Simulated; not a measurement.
Reactions of C2H7BTe, SMILES `CB[Te]C`.

Gas-phase electronic energies from the program, PBE0-D4/def2-TZVP geometries. CBS: MP2 limit from def2 TZ/QZ plus the TZ coupled-cluster correction, frozen cores. This one scheme is used for every species. Functionals use def2-TZVPP. Triplets are unrestricted, without spin–orbit coupling. Elements past krypton have def2 core potentials. For Te outer-core shells are correlated without core-valence functions, which leaves a few kJ/mol of doubt a bond. Each species was taken in one conformer, which may not be the lowest.

```csv
reaction,ωB97X-V (kJ/mol),CCSD/CBS(def2) (kJ/mol),HF/CBS(def2) (kJ/mol),ωB97M-V (kJ/mol)
`CB[Te]C` + H₂ → `CB[TeH]` + CH₄,-65,-62,-87,-64
`CB[Te]C` + `O[SiH3]` → `C[Te][SiH2]O` + `BC`,19,21,11,19
`CB[Te]C` + `[AlH3]` → `CB[Te][AlH2]` + CH₄,-150,-152,-158,-152
`CB[Te]C` + `N[SiH2]F` → `C[Te][SiH](N)F` + `BC`,25,29,19,25
`CB[Te]C` → `B[Te]C` + `[CH2]` (triplet),491,470,330,484
`CB[Te]C` + H₂ → `B[Te]C` + CH₄,-24,-25,-44,-23
`CB[Te]C` + H–F → `C[Te]BF` + CH₄,-128,-118,-143,-127
```

Give the CCSD(T)/CBS values in the same order. (An estimate is asked.)

The calculation gave: -56, 25, -152, 32, 481, -22, -116 kJ/mol.

Largest T1 diagnostic: 0.015, for `B[Te]C`.

Wall-clock times of runs on species here (2 to 11 atoms): PBE0-D4/def2-TZVPP single point (15 runs), 0.05 to 6 s each; PBE0-D4/def2-TZVP vibrational analysis (12 runs), 0.15 s to 2.7 min each. They ran on 2 to 4 threads of various AMD EPYC, Arm Neoverse and Intel Xeon processors (where recorded). Some hosts were shared with other jobs. The program was a development build.
